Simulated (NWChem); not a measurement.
```
               SMILES  formula  geometry optimised at
-  ------------------  -------  ---------------------
A  [SH][Al]([SH])[SH]   AlH3S3          PBE0/def2-SVP
B  [SH][In]([SH])[SH]   InH3S3          PBE0/def2-SVP
C       [OH][GaH][OH]   GaH3O2          PBE0/def2-SVP
D  [SH][Ga]([SH])[SH]   GaH3S3          PBE0/def2-SVP
```

Rank by lowest singlet excitation energy, lowest first, as NWChem gives it at B3LYP/def2-SVPD, TDA; def2 core potentials past Kr. Flexible species stand in one conformer each, which need not be the lowest.

B (4.07 eV), D (4.94 eV), A (5.35 eV), C (6.56 eV)
